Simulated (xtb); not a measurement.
xtb input:

```bash
xtb mol.xyz --gfn 2 --sp --chrg 0 --uhf 0
```
mol.xyz:
```
10

C     -1.81218320    -0.07437759     0.06289324
C     -0.69933297    -1.06281464     0.05701123
C      0.60559246    -0.77883360     0.00442750
C      1.11177589     0.55096639    -0.05458415
N      1.53455686     1.62270152    -0.10263921
H     -1.44971488     0.95155968     0.01830297
H     -2.47816369    -0.24824584    -0.78690246
H     -2.41965627    -0.19279634     0.96448427
H     -0.97615882    -2.11104047     0.09944615
H      1.34668257    -1.56803100     0.00465665
```

**Question.** Predict the final energy.

**Answer.** -13.96379 Eh (GFN2-xTB).
